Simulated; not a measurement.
Results of a calculation; reference values are marked as such.
Problem. The table gives one normalised radial function P(r) = r R(r) of Ac56+ in [Ar] 3d10 4s2 4p3 (r in bohr). Code: a radial shooting solver on a logarithmic mesh with Libxc functionals. Model: scalar-relativistic Kohn-Sham, PBE, spin-polarised, spherical densities, finite nucleus; open shells are filled with parallel spins first (spin-orbit coupling, left out, can overturn this in heavy ions); Fermi nuclear charge, rms radius 5.6697 fm.

r,P
0.001021,0.0001
0.001151,0.0001
0.001298,0.0002
0.001463,0.0003
0.001637,0.0003
0.001845,0.0005
0.002081,0.0006
0.002346,0.0009
0.002645,0.0012
0.002982,0.0017
0.003336,0.0022
0.003761,0.0031
0.00424,0.0042
0.004781,0.0058
0.00539,0.0079
0.006078,0.0108
0.006798,0.0145
0.007665,0.0198
0.008642,0.0270
0.009744,0.0367
0.01099,0.0498
0.01229,0.0659
0.01385,0.0886
0.01562,0.1187
0.01761,0.1581
0.01986,0.2092
0.02239,0.2750
0.02504,0.3523
0.02824,0.4555
0.03184,0.5829
0.0359,0.7374
0.04047,0.9209
0.04563,1.1335
0.05104,1.3561
0.05755,1.6148
0.06489,1.8848
0.07316,2.1513
0.08249,2.3953
0.09226,2.5829
0.104,2.7187
0.1173,2.7659
0.1322,2.7094
0.1491,2.5444
0.1681,2.2797
0.188,1.9624
0.212,1.5793
0.239,1.1904
0.2695,0.8337
0.3039,0.5375
0.3426,0.3157
0.3832,0.1748
0.4321,0.0829
0.4872,0.0344
0.5493,0.0123
0.6193,0.0037
0.6983,0.0009
0.781,0.0002
0.8806,0.0000
0.9929,0.0000

Which n and l does it have? It may be an empty orbital.

Solution. n = 3, l = 2: the number of nodes gives n - l - 1 = 0, the rise at small r (about r^(l+1), flatter next to the nucleus through relativity) gives l, and the extent must fit the shell. The curve is that of 3d down; the table hardly tells the two spins apart. 3d down: eigenvalue -6277.7 eV, 0 radial nodes, <r> = 0.140 bohr, 90 % of the charge inside 0.216 bohr.

The run behind this took 0.15 s of wall time on one thread (processor not recorded).
